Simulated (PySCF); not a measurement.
C4H13N2Si, charge -1, singlet, geometry from GFN2-xTB (a state made from the parent by changing its charge). Base run: MP2/def2-SVP run with PySCF.

The PySCF input:
```python
from pyscf import gto, scf, mp

mol = gto.Mole()
mol.atom = '''
    C    -1.42356733   -0.50317195   -1.29333983
    C    -1.12009437    0.24583731    0.00573054
    C    -2.00597046    1.51071663    0.06140019
    C    -1.49765763   -0.65911200    1.20153993
    N     0.25715410    0.63380709    0.02608513
    Si    1.62594158   -0.47994618   -0.27390115
    N     2.98803168   -0.22722780    0.61603874
    H    -1.11288866    0.10092950   -2.14187383
    H    -0.86667504   -1.43359474   -1.31608507
    H    -2.49031493   -0.71959030   -1.37558209
    H    -3.06485734    1.25247131    0.01521644
    H    -1.82223855    2.05877230    0.98532186
    H    -1.76479578    2.16401320   -0.77502223
    H    -0.85044690   -1.53171978    1.19730539
    H    -2.53952171   -0.97984225    1.14812309
    H    -1.34115021   -0.12512472    2.13871469
    H     0.44313845    1.17268128    0.86237928
    H     1.16617913   -1.87455213    0.05335027
    H     1.59337074   -0.44360310   -1.78593726
    H     3.45445700    0.66673101    0.48185317
'''
mol.basis = 'def2-svp'
mol.charge = -1
mol.verbose = 4
mol.build()

mf = scf.RHF(mol)
mf.kernel()

pt = mp.MP2(mf, frozen=11)
pt.kernel()
print('E(MP2) = %.10f' % pt.e_tot)
```

The base run was repeated with changes; each row names its change, and settings that it needs were set with it.

```csv
change,basis functions,E (Eh),MP2 correlation (Eh),SCF-reference HOMO (eV),SCF-reference HOMO-LUMO gap (eV),core-seconds (rough)
base,167,-557.60930,-1.03651,-2.96,10.77,20
basis = STO-3G,52,-550.41096,-0.33110,2.18,17.15,2
basis = pcseg-0,93,-556.33659,-0.65641,-2.84,11.13,4
basis = 3-21G,93,-554.46826,-0.64637,-2.50,12.55,3
basis = 6-31G,93,-557.31781,-0.65788,-2.94,12.05,6
basis = def2-SV(P),128,?,?,?,?,10
basis = 6-31G*,128,-557.77982,-0.94466,-2.91,12.13,10
```

Question: Some entries are withheld; supply them.

Answer: 
- basis = def2-SV(P), E (Eh): -557.46643
- basis = def2-SV(P), MP2 correlation (Eh): -0.93551
- basis = def2-SV(P), SCF-reference HOMO (eV): -2.98
- basis = def2-SV(P), SCF-reference HOMO-LUMO gap (eV): 10.79

Totals compare only among sets that treat the same electrons; sets with core potentials leave the core out.
